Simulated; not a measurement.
Consider the ligand exchange at the Al–N bond: `[NH2][Al]([OH])[SiH3]` + CH₃SH → `C[S][Al]([OH])[SiH3]` + NH₃.

Isolated molecules relaxed with PBE0-D4/def2-TZVP; ΔE leaves out vibrations. CCSD(T)/CBS is the MP2 limit (def2-TZVPP, def2-QZVPP) plus CCSD(T) − MP2 in def2-TZVPP, frozen cores. This one scheme is used for every species. Functionals use def2-TZVPP. One conformer a species, not always the lowest.

```tsv
level	ΔE (kcal/mol)
ωB97M-V	-4.1
B2PLYP	-3.1
r2SCAN	-4.5
MP2/def2-TZVPP	-4.7
CCSD(T)/def2-TZVPP	-4.1
MP2/def2-QZVPP	-4.9
SCS-MP2/def2-QZVPP	-3.7
CCSD/CBS(def2)	-3.9
```

(1) What does CCSD(T)/CBS give? (An estimate is asked.)

Largest T1 diagnostic among the species: 0.013.

## Answers

(1) The calculation gave: -4.7 kcal/mol. The listed levels differ from it by 0.6, 1.6, 0.2, 0.0, 0.6, -0.2, 1.0, 0.8 kcal/mol.

The D4 term adds −1.8 kcal/mol with B3LYP and −1.0 kcal/mol with PBE0; it sums over pairs of atoms, weighted by their polarisabilities, and B3LYP, whose exchange is more repulsive, gets the larger term. In def2-TZVPP, CCSD(T) changes the Hartree–Fock value by −2.3 kcal/mol (the triples alone add −0.8 kcal/mol) and MP2 changes it by −2.9 kcal/mol.

B3LYP here is the variant with VWN-RPA as its local correlation; programs differ in this.

CCSD(T)/CBS has its own doubt, a few kJ/mol and more with outer-core shells, so smaller differences from it don't rank the levels.

Wall-clock times of runs on species here (4 to 12 atoms): B97M-V/def2-TZVPP single point (3 runs), 0.9 to 13 s each; wB97M-V/def2-TZVPP single point (4 runs), 1.1 to 17 s each; PBE0-D4/def2-TZVP relaxation (4 runs), 2.4 to 90 s each; CCSD(T)/def2-TZVPP single point (4 runs), 1.4 s to 3.1 min each. They ran on 2 to 4 threads of various AMD EPYC, Arm Neoverse and Intel Xeon processors. The hosts were shared, so the times are rough. The program was a development build.
